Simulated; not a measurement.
Exchange energies: the exact (Fock) value of the Kohn-Sham orbitals and density-functional approximations, as 100 (|E| - |E exact|)/|E exact|, negative where the magnitude is too small. Species: Mg [Ne] 3s2; Te4+ [Kr] 4d10 5s2; Ra2+ [Rn]; Cr [Ar] 3d5 4s1. All-electron calculation, non-relativistic Kohn-Sham, PBE, spin-polarised, spherical densities, point nucleus. Program: a radial shooting solver on a logarithmic mesh with Libxc functionals. Every spin shell is full or empty, so the densities are truly spherical. Functionals are evaluated on that one density, not self-consistently.

\begin{tabular}{lrrrr}
functional & Mg & Te4+ & Ra2+ & Cr \\ \hline
exact (hartree) & -15.9554 & -167.601 & -401.108 & -47.6304 \\
LDA & -8.53 & -4.80 & -3.69 & -6.43 \\
PBE & -0.37 & -0.42 & -0.38 & -0.17 \\
PBEsol & -3.58 & -2.24 & -1.78 & -2.71 \\
revPBE & +0.13 & -0.28 & -0.31 & +0.11 \\
PW91 & +0.04 & -0.01 & 0.00 & +0.27 \\
OPTX & +0.08 & +1.28 & +1.95 & +0.69 \\
APBE & +0.86 & +0.30 & +0.18 & +0.83 \\
MS2 & +0.36 & -0.59 & -0.71 & +0.10 \\
MVS & -0.10 & +0.07 & +0.03 & +0.11 \\
\end{tabular}

Cost: 4 timed runs behind this took 0.15 to 0.34 s of wall time each, on one thread (processor not recorded).
